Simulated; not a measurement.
Reactions of `[AlH2][BH]C[SeH]`.

Program: an electronic-structure code. Geometries: PBE0-D4/def2-TZVP. ΔE: electronic, gas phase. CCSD(T)/CBS adds triple-zeta CCSD(T) − MP2 to the extrapolated MP2 energy (def2 sets, frozen cores). This one scheme is used for every species. Functionals use def2-TZVPP. Elements past krypton have def2 core potentials. For I, Se, Sn outer-core shells are correlated without core-valence functions, which leaves a few kJ/mol of doubt a bond. Scalar relativity is left out up to krypton. One conformer a species, not always the lowest. Close contacts that the SMILES don't draw, and that count in the energies: Se···Al 2.75 Å in `[AlH2][BH]C[SeH]`; Cl···Al 2.53 Å in `[AlH2][CH2]C(Cl)Cl`; Se···B 2.35 Å in `CBC[SeH]`.

```tsv
reaction	CCSD(T)/CBS(def2) (eV)
`[AlH2][BH]C[SeH]` + `CCC(Cl)Cl` → `[AlH2][CH2]C(Cl)Cl` + `CBC[SeH]`	-0.98
`[AlH2][BH]C[SeH]` + `C=C[SiH3]` → `C=C([SiH3])[SeH]` + `C[BH][AlH2]`	0.12
`[AlH2][BH]C[SeH]` + `CO[SiH](C)F` → `CO[Si](C)(F)[SeH]` + `C[BH][AlH2]`	-0.88
`[AlH2][BH]C[SeH]` + acetylene → `C#CC[SeH]` + `[BH2][AlH2]`	?
`[AlH2][BH]C[SeH]` + `COC=N` → `N=COC[SeH]` + `C[BH][AlH2]`	0.45
`[AlH2][BH]C[SeH]` + `[SiH3]S` → `[BH2][AlH2]` + `S[SiH2]C[SeH]`	?
`[AlH2][BH]C[SeH]` + CH₃NH₂ → `CNC[SeH]` + `[BH2][AlH2]`	?
`[AlH2][BH]C[SeH]` + `B1[SiH2]S1` → `[SeH][SiH]1BS1` + `C[BH][AlH2]`	-0.91
`[AlH2][BH]C[SeH]` + `[SeH][SnH3]` → `[SeH][SnH2][SeH]` + `C[BH][AlH2]`	-1.11
`[AlH2][BH]C[SeH]` + `CI` → `[AlH2][I]` + `CBC[SeH]`	-2.55
```

Fill in the missing values. (An estimate is asked.)

The calculation gave: `[AlH2][BH]C[SeH]` + acetylene → `C#CC[SeH]` + `[BH2][AlH2]`: +0.61 eV; `[AlH2][BH]C[SeH]` + `[SiH3]S` → `[BH2][AlH2]` + `S[SiH2]C[SeH]`: +0.30 eV; `[AlH2][BH]C[SeH]` + CH₃NH₂ → `CNC[SeH]` + `[BH2][AlH2]`: +0.98 eV.

Largest T1 diagnostic: 0.017, for `B1[SiH2]S1`.

Wall times of runs on species here (4 to 13 atoms): PBE0-D4/def2-TZVPP single point (24 runs), 0.4 to 8 s each on 2 to 4 threads, plus one NVIDIA H100 GPU for one of the runs; CCSD(T)/def2-TZVPP single point (24 runs), 1.1 s to 4.3 min each on 2 to 4 threads, plus one NVIDIA H100 GPU for one of the runs. They ran on various AMD EPYC, Arm Neoverse and Intel Xeon processors (where recorded). Some hosts and some GPUs were shared, and the program was a development build.
